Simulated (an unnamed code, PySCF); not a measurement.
Energy difference R1 → P1, each structure at its B3LYP-D3(BJ)/def2-TZVP stationary point, reached from a drawn start; harmonic modes at that level show minima.
R1, GeH9NOSi (SMILES N.[SiH3][O][GeH3]) (charge 0, multiplicity 1, Z-matrix in Å and degrees):
```
O
Si 1 1.6414
H 2 1.4781 1 107.91
H 2 1.4841 3 109.50 1 -120.81
H 2 1.4845 3 109.74 4 -118.61
Ge 1 1.7911 2 134.51 3 169.93
H 6 1.5328 1 105.99 2 -143.97
H 6 1.5360 7 111.84 1 116.92
H 6 1.5391 7 111.90 8 125.73
H 1 2.2552 2 124.10 3 -34.44
N 10 1.0145 1 159.28 2 -152.52
H 11 1.0130 10 107.87 1 -68.82
H 11 1.0131 12 107.72 10 -116.16
```
P1, GeH9NOSi (SMILES N[SiH3].[OH][GeH3]) (charge 0, multiplicity 1):
```xyz
13

Si    -1.57178     0.89816    -0.73611
N     -0.03694     1.65877    -0.40996
H     -2.21216     0.63502     0.56929
H     -2.50063     1.70523    -1.56815
H     -1.28625    -0.36617    -1.44788
H     -0.04092     2.46769     0.19746
H      0.57040     1.84070    -1.19815
O      1.57956    -0.22008     1.19321
Ge     1.18495    -1.90524     0.76369
H      1.05729     0.41797     0.67203
H      2.06650    -2.77048     1.67411
H     -0.31275    -2.18888     1.01519
H      1.50264    -2.17250    -0.72473
```

P less R. No zero-point or thermal terms; no spin–orbit coupling. One arrangement of each flexible species, with no search for the lowest. No counterpoise correction.

Codes used: unnamed code; PySCF for the D3/D4 terms. No computed number here is a measurement.

**Question.** One of these levels gives 14.03 kcal/mol for the reaction energy. Which one is it?
(A) PBE/def2-TZVPPD
(B) HF/def2-TZVPPD
(C) BHLYP-D4/def2-TZVPPD
(D) wB97X-V/def2-TZVPPD

**Answer.** B, HF/def2-TZVPPD. The others give 7.65 (PBE/def2-TZVPPD), 11.48 (BHLYP-D4/def2-TZVPPD), 9.89 (wB97X-V/def2-TZVPPD)
